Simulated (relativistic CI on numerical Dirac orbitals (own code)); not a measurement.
Forbidden transitions in At18+

These numbers are calculated, not measured: Dirac-Coulomb-Breit CI, separate exchange-only KLI orbitals for each configuration, model QED (radiative potential, 1s self-energy scaled to tabulated hydrogen-like ionisation energies), unscaled Slater integrals (own radial code, finite nucleus).

CI space (outside the closed core [Kr] 4d10): 4f¹⁴5s²5p⁵, 4f¹⁴5s5p⁶, 4f¹⁴5s²5p⁴5d, 4f¹⁴5s5p⁵5d, 4f¹³5s²5p⁶, 4f¹⁴5s²5p⁴5f, 4f¹⁴5s5p⁵5f, 4f¹⁴5s²5p⁴5g, 4f¹⁴5s²5p⁴6s, 4f¹⁴5p⁶5d, 4f¹⁴5s5p⁴5d², 4f¹³5s²5p⁵5d, 4f¹⁴5s5p⁵5g, 4f¹⁴5s²5p⁴6p, 4f¹⁴5s²5p³5d5f, 4f¹⁴5p⁶6s, 4f¹⁴5s²5p⁴6d, 4f¹⁴5s5p⁵6s, 4f¹⁴5p⁶5f, 4f¹⁴5s5p⁴5d6s, 4f¹⁴5s²5p³5f6s, 4f¹⁴5s5p⁵6p, 4f¹⁴5s²5p³5d², 4f¹⁴5s²5p²5d³, 4f¹⁴5s5p³5d³, 4f¹⁴5s²5p²5d²5f, 4f¹⁴5s5p³5d²5f, 4f¹⁴5p⁵5d², 4f¹⁴5p⁴5d³, 4f¹³5p⁶5d², 4f¹⁴5p⁴5d²5f, 4f¹⁴5s²5p³5d6s, 4f¹⁴5s²5p²5d²6s, 4f¹⁴5s5p³5d²6s, 4f¹⁴5s²5p²5d5f6s, 4f¹⁴5s5p³5d5f6s, 4f¹⁴5s²5p³6s², 4f¹⁴5s²5p²5d6s², 4f¹⁴5s5p³5d6s², 4f¹⁴5s²5p²5f6s², 4f¹⁴5s5p³5f6s². Double excitations out of closed p, d and f shells are left out; levels of such configurations are missing from the list, as are those of other unlisted configurations, and high levels can miss mixing partners. These lack a partner that the ground configuration has and come out too high: 4f¹⁴5s²5p⁴5g, 4f¹³5s²5p⁵5d, 4f¹⁴5s5p⁵5g, 4f¹⁴5s²5p⁴6p, 4f¹⁴5s²5p⁴6d.

```tsv
λ vac (Å)	Lower	Upper	Type	A (s⁻¹)	log gf
92.245	4f¹⁴5s²5p⁴5d ⁴F7/2 [6]	4f¹³5s²5p⁵5d ²I11/2 [199]	E2	1.51e+05	-5.64
92.358	4f¹⁴5s²5p⁴5d ⁴F9/2 [10]	4f¹³5s²5p⁵5d ²I13/2 [240]	E2	1.51e+05	-5.57
94.828	4f¹⁴5s²5p⁴5d ⁴D7/2 [19]	4f¹³5s²5p⁵5d ⁴G11/2 [367]	E2	6.88e+05	-4.95
96.030	4f¹⁴5s²5p⁴5d ²G9/2 [22]	4f¹³5s²5p⁵5d ²I13/2 [378]	E2	6.68e+05	-4.89
96.632	4f¹⁴5s²5p⁴5d ⁴D5/2 [5]	4f¹³5s²5p⁵5d ⁴D7/2 [147]	E2	6.60e+05	-5.13
96.828	4f¹⁴5s²5p⁴5d ²F7/2 [9]	4f¹³5s²5p⁵5d ⁴G11/2 [190]	E2	1.67e+05	-5.55
96.978	4f¹⁴5s²5p⁴5d ²F7/2 [9]	4f¹³5s²5p⁵5d ²H11/2 [186]	E2	6.07e+05	-4.99
97.222	4f¹⁴5s²5p⁴5d ⁴F7/2 [6]	4f¹³5s²5p⁵5d ²H9/2 [151]	E2	7.33e+05	-4.98
97.255	4f¹⁴5s²5p⁴5d ²G7/2 [18]	4f¹³5s²5p⁵5d ²I11/2 [310]	E2	6.63e+05	-4.95
97.257	4f¹⁴5s²5p⁴5d ⁴F9/2 [10]	4f¹³5s²5p⁵5d ⁴G11/2 [190]	E2	5.83e+05	-5.00
97.368	4f¹⁴5s²5p⁴5d ²F7/2 [27]	4f¹³5s²5p⁵5d ²G9/2 [393]	E2	4.82e+05	-5.16
97.577	4f¹⁴5s²5p⁴5d ⁴F9/2 [10]	4f¹³5s²5p⁵5d ⁴H13/2 [182]	E2	8.24e+05	-4.78
97.957	4f¹⁴5s²5p⁴5d ⁴F7/2 [6]	4f¹³5s²5p⁵5d ²H11/2 [145]	E2	8.68e+05	-4.82
98.175	4f¹⁴5s²5p⁵ ²P°3/2 [1]	4f¹³5s²5p⁶ ²F°7/2 [28]	E2	7.88e+05	-5.04
98.510	4f¹⁴5s²5p⁴5d ⁴D3/2 [3]	4f¹³5s²5p⁵5d ⁴D7/2 [119]	E2	3.00e+05	-5.46
302.66	4f¹⁴5s²5p⁴5d ⁴F9/2 [10]	4f¹⁴5s²5p⁴5d ²F7/2 [27]	M1	1.56e+05	-4.76
331.63	4f¹⁴5s²5p⁴5d ⁴F9/2 [10]	4f¹⁴5s²5p⁴5d ²G9/2 [22]	M1	1.80e+05	-4.53
340.46	4f¹⁴5s²5p⁴5d ⁴F7/2 [6]	4f¹⁴5s²5p⁴5d ²G7/2 [18]	M1	1.69e+05	-4.63
343.25	4f¹⁴5s²5p⁵ ²P°3/2 [1]	4f¹⁴5s²5p⁵ ²P°1/2 [2]	M1	4.27e+05	-4.82
362.62	4f¹⁴5s²5p⁴5d ⁴F9/2 [10]	4f¹⁴5s²5p⁴5d ⁴D7/2 [19]	M1	1.72e+05	-4.57
```

Terms are leading LS components. Brackets give the number of a level in order of energy, since labels repeat. The list gives strong lines, with weight on those to low levels, among the lowest 400 of 10861 levels, so that lines to higher ones, which can be the strongest, are missing. Levels whose partners in the same complex of configurations lie outside the list can be far off, and so can their lines. Rates are taken at the computed energies, electric ones in the length gauge.

At this charge energies of transitions that change n are usually good to better than 1 %, and those within a shell (Δn = 0) to a few per cent.

LS names give the leading component of a level, which can be under half, so a name can repeat, a term be missing and a line seem to break the LS rules.

Run time: the run behind this needed 13 s of wall time on one thread of AMD EPYC 9R45 (Zen 5). The host was shared, so the time is rough.
